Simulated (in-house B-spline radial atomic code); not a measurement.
# Binding energies in Zn+

NIST's tabulated ground configuration is [Ar] 3d10 4s1; each binding energy is the energy of the ion with one electron taken from that subshell, relaxed, less that of the parent. Computed with a radial B-spline atomic code at the basis-set limit: Dirac-Hartree-Fock, average of configuration, Fermi nucleus of rms radius 3.9283 fm. Energies include first-order Breit, QED and recoil terms.

```csv
subshell,X-ray name,binding energy (eV),-ε (eV),relaxation (eV)
2p1/2,L2,1062.4,1090.7,26.9
2p3/2,L3,1039,1066.5,26.6
3p1/2,M2,110.6,117.1,6.3
3p3/2,M3,107.6,113.8,6.2
3d3/2,M4,25.36,30.41,5.05
3d5/2,M5,25.03,29.97,4.96
4s,N1,16.83,16.95,0.10
```

Relaxation = -ε minus the binding energy without Breit, QED and recoil terms.

Emission lines follow as differences of binding energies, with λ = 12398.42 eV·Å / E:

```
 line          holes  energy (eV)  wavelength (Å)
L3-M5  2p3/2 → 3d5/2       1014.0          12.228
L2-M4  2p1/2 → 3d3/2       1037.0          11.956
```

Problem. What does it cost to remove both a 2p1/2 and a 3p3/2 electron?

Solution. 1195.7 eV, which is 25.74 eV more than the two single binding energies together.

Problem. What does it cost to remove both a 2p3/2 and a 3d3/2 electron?

Solution. 1087.8 eV, which is 23.42 eV more than the two single binding energies together.

Problem. What does it cost to remove both a 2p3/2 and a 3d5/2 electron?

Solution. 1086.9 eV, which is 22.82 eV more than the two single binding energies together.

Timing: 22 timed runs behind this took 1.2 to 2.1 s of wall time each (median 1.5 s), on one thread (processor not recorded).
